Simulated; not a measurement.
1,2-elimination

Start structure (SiN$_{2}$H$_{6}$O$_{2}$, closed shell), relaxed at PBE0-D4/def2-TZVP:

```xyz
11
angstrom
Si -0.1434 0.0667 -0.0628
N 1.3228 0.9249 -0.0185
N -0.0077 -1.4697 0.6440
H 0.8538 -1.9844 0.6579
O -0.4808 0.0682 -1.6762
O -1.4011 0.7174 0.7792
H 1.6493 1.4166 -0.8320
H 1.7155 1.2794 0.8356
H -0.6983 -1.8244 1.2809
H -0.9951 -0.6774 -1.9864
H -1.8147 1.4827 0.3781
```

The step: SiN₂H₆O₂ ([NH2][Si]([NH2])([OH])[OH]) → SiNH₃O₂ ([NH][Si]([OH])[OH]) + NH₃ (still joined by a long Si–N bond); bonds formed: N2–H4; bonds broken: N3–H4; bonds weakened to dative contacts: Si1–N2. Computed with an electronic-structure code (basis: def2-TZVPP and def2-QZVPP); correlated methods freeze the cores. Extrapolation: Hartree–Fock as exp(−7.88 √X), correlation as X^−2.97. Energies below are by CCSD(T) at an estimated basis limit (MP2 extrapolated from triple and quadruple zeta, plus CCSD(T) − MP2 in triple zeta).

Task: What are the electronic barrier and the energy of the step, from the start structure to the end structure? (An estimate is asked for; the value comes from the calculation.)

Result: Computed: Barrier 52.23 kcal/mol; step energy 43.05 kcal/mol (uphill); reverse barrier, their difference, 9.18 kcal/mol. Barrier and step energy count from the start structure, the reverse barrier from the end structure.

The saddle point: One imaginary mode of 1258i cm⁻¹.
```
  pair  start (Å)  saddle (Å)  end (Å)
 N2–H4       3.02        1.21     1.02
Si1–N2       1.70        1.86     1.92
 N3–H4       1.00        1.45     2.37
```

Zero-point energy (harmonic, PBE0-D4): ZPE is 51.18 kcal/mol at the start and 49.50 kcal/mol at the saddle, so the barrier goes from 52.23 to 50.55 kcal/mol.

First-order rate constant out of the start structure at 698 K by transition-state theory, with harmonic vibrational free energies alone and no tunnelling: ΔA‡ = 54.80 kcal/mol, so k = (kB T/h) exp(−ΔA‡/kB T) ≈ 10^-4 s⁻¹ (an order of magnitude at best: rotation, the number of equivalent paths and anharmonicity are left out).

No T1 diagnostic of these runs exceeds 0.013.

Labels in which every atom is bracketed show which atoms are joined, not bond orders.

For scale, one of the runs: CCSD(T)/def2-TZVPP, 250 basis functions, launched by `dft run in.yaml --threads 8 --pin off --events-out ev --progress --plain --max-ram 19148MiB`. Time: 120 s of wall clock on 8 CPU threads of an Arm Neoverse V1; the host was shared. Peak host memory: 5.6 GiB.
